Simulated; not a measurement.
`[AlH2][Cl]` + `[CH3][AlH][NH][SiH2]Cl` → `[CH3][AlH][NH][AlH2]` + `Cl[SiH2]Cl`  (redistribution)

Gas-phase electronic energies from the program, PBE0-D4/def2-TZVP geometries. CCSD(T)/CBS is the MP2 limit (def2-TZVPP, def2-QZVPP) plus CCSD(T) − MP2 in def2-TZVPP, frozen cores. This one scheme is used for every species. One conformer a species, not always the lowest.

```json
{"species": "`[AlH2][Cl]`", "CCSD(T)/CBS(def2) energy (Eh)": "-703.04476"}
{"species": "`[CH3][AlH][NH][SiH2]Cl`", "CCSD(T)/CBS(def2) energy (Eh)": "-1087.96509"}
{"species": "`[CH3][AlH][NH][AlH2]`", "CCSD(T)/CBS(def2) energy (Eh)": "-581.06085"}
{"species": "`Cl[SiH2]Cl`", "CCSD(T)/CBS(def2) energy (Eh)": "-1209.93203"}
```

(1) Work out ΔE.

Largest T1 diagnostic among the species: 0.011.

## Answers

(1) ΔE = (-581.06085) + (-1209.93203) − (-703.04476) − (-1087.96509) = 0.01697 Eh = +44.6 kJ/mol.

From PBE to PBE0 (25 % exact exchange), in def2-TZVPP and without D4, ΔE moves by +4.5 kJ/mol. In def2-TZVPP, CCSD(T) changes the Hartree–Fock value by −11.2 kJ/mol (the triples alone add −1.9 kJ/mol) and MP2 changes it by −12.3 kJ/mol.

Wall times of runs on species here (4 to 12 atoms): PBE0-D4/def2-TZVPP single point (4 runs), 0.5 to 5.5 s each; CCSD(T)/def2-TZVPP single point (4 runs), 0.85 s to 8.9 min each. They ran on 2 to 4 threads of Arm Neoverse V1 (where recorded). Some hosts were shared with other jobs. The program was a development build.
